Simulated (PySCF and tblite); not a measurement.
Electronic barriers of bond rotations, on GFN2-xTB stationary points: by GFN2-xTB itself (tblite) and by PBE0/pcSseg-1 + D3(BJ) single points (PySCF). Paths on which the two differ by 5 kcal/mol or more were left out, since the structures then suit only one of them.

```
                                                          molecule                                                                          motion  GFN2-xTB (kcal/mol)  DFT (kcal/mol)
               [CH3:1][C@@H:2]([F:3])[c:4]1[cH:5][n:6][cH:7][o:8]1   rotation about the C4–C2 bond (torsion C5–C4–C2–C1 from -91° to 141°, rising)                  2.4             2.6
            [CH:1]#[C:2][c:3]1[n:4][o:5][cH:6][c:7]1[CH:8]=[CH2:9]   rotation about the C7–C8 bond (torsion C3–C7–C8–C9 from 180° to 360°, rising)                  4.0             3.3
            [CH2:1]=[C:2](/[CH:3]=[CH:4]/[CH2:5][F:6])[CH2:7][F:8]  rotation about the C2–C3 bond (torsion C1–C2–C3–C4 from -180° to -10°, rising)                  4.0             4.9
          [CH2:1]=[CH:2][c:3]1[cH:4][n:5][s:6][c:7]1[CH:8]=[CH2:9]  rotation about the C7–C8 bond (torsion C3–C7–C8–C9 from -180° to -27°, rising)                  4.5             2.8
          [CH2:1]=[CH:2][c:3]1[cH:4][c:5](=[O:6])[o:7][cH:8][n:9]1   rotation about the C3–C2 bond (torsion C4–C3–C2–C1 from 180° to 360°, rising)                  5.4             8.2
             [CH3:1][O:2][c:3]1[o:4][cH:5][cH:6][c:7]1[CH:8]=[O:9]     rotation about the C3–O2 bond (torsion O4–C3–O2–C1 from 0° to 180°, rising)                  6.0             4.3
             [OH:1][c:2]1[cH:3][cH:4][c:5]([F:6])[cH:7][c:8]1[F:9]     rotation about the C2–O1 bond (torsion C3–C2–O1–H from -180° to 0°, rising)                  7.3             5.0
            [CH2:1]=[CH:2][O:3]/[CH:4]=[C:5](\[CH3:6])[CH:7]=[O:8]  rotation about the C4–O3 bond (torsion C5–C4–O3–C2 from -180° to -23°, rising)                  8.4               ?
[CH3:1]/[C:2]([C:3](=[O:4])[C:5]#[N:6])=[C:7](/[OH:8])[C:9]#[N:10]      rotation about the C7–O8 bond (torsion C2–C7–O8–H from 0° to 180°, rising)                 13.7            15.2
```

**Question.** Fit a straight line to the complete rows and predict the DFT barrier of C=CO/C=C(\C)C=O.

**Answer.** DFT = -0.70 + 1.097·GFN2 (8 points, rms 1.6 kcal/mol, correlation 0.908). At 8.4 this gives 8.5 kcal/mol; the calculation itself gave 6.5 kcal/mol, so the fit is off by 2.0. One far point carries much of this line.

For scale, the study of C=CO/C=C(\C)C=O took 79 s on 1 thread of Arm Neoverse V1, shared host (rough), peak memory 0.81 GiB, launched as `OMP_NUM_THREADS=1 python ens_run.py task.json out`.
